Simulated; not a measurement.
Reactions of ClHMoO₂S (`[O]=[Mo]([OH])(=[S])[Cl]`).

Calculated with an electronic-structure code (gas phase, PBE0-D4/def2-TZVP geometries, no zero-point term in ΔE). CCSD(T)/CBS adds triple-zeta CCSD(T) − MP2 to the extrapolated MP2 energy (def2 sets, frozen cores). This one scheme is used for every species. Functionals use def2-TZVPP. B3LYP here is the variant with VWN-RPA as its local correlation; programs differ in this. def2 core potentials past Kr. For Mo outer-core shells are correlated without core-valence functions, which leaves a few kJ/mol of doubt a bond. Each species was taken in one conformer, which may not be the lowest.

| reaction | CCSD(T)/CBS(def2) (kJ/mol) |
| --- | --- |
| `[O]=[Mo]([OH])(=[S])[Cl]` + CH₄ → `[CH3][Mo](=[O])(=[S])[Cl]` + H₂O | 94 |
| `[O]=[Mo]([OH])(=[S])[Cl]` + H₂O → `[O]=[Mo]([OH])([OH])=[S]` + HCl | 48 |
| `[O]=[Mo]([OH])(=[S])[Cl]` + NH₃ → `[NH2][Mo](=[O])(=[S])[Cl]` + H₂O | 11 |
| `[O]=[Mo]([OH])(=[S])[Cl]` + HCl → `[O]=[Mo](=[S])([Cl])[Cl]` + H₂O | -36 |
| `[O]=[Mo]([OH])(=[S])[Cl]` + NH₃ → `[NH2][Mo](=[O])([OH])=[S]` + HCl | ? |
| `[O]=[Mo]([OH])(=[S])[Cl]` + `CO[Si](N)([SiH3])Cl` → `[NH2][Mo](=[O])(=[S])[Cl]` + `CO[Si](O)([SiH3])Cl` | -30 |
| `[O]=[Mo]([OH])(=[S])[Cl]` + H–F → `[O]=[Mo]([OH])([F])=[S]` + HCl | 25 |
| `[O]=[Mo]([OH])(=[S])[Cl]` + CH₄ → `[CH3][Mo](=[O])([OH])=[S]` + HCl | ? |

Problem. Fill in the missing values. (An estimate is asked.)

Solution. The program gave: `[O]=[Mo]([OH])(=[S])[Cl]` + NH₃ → `[NH2][Mo](=[O])([OH])=[S]` + HCl: +60.0 kJ/mol; `[O]=[Mo]([OH])(=[S])[Cl]` + CH₄ → `[CH3][Mo](=[O])([OH])=[S]` + HCl: +132.9 kJ/mol.

Largest T1 diagnostic: 0.025, for `[O]=[Mo]([OH])([OH])=[S]`, so its coupled-cluster energy is less sure.

Wall-clock times of runs on species here (2 to 14 atoms): PBE0-D4/def2-TZVPP single point (15 runs), 0.15 to 6 s each on 2 to 4 threads, plus one NVIDIA H100 GPU for 2 of the runs; CCSD(T)/def2-TZVPP single point (15 runs), 0.25 s to 5 min each on 2 to 4 threads, plus one NVIDIA H100 GPU for 2 of the runs. They ran on various AMD EPYC, Arm Neoverse and Intel Xeon processors (where recorded). Some hosts and some GPUs were shared, and the program was a development build.
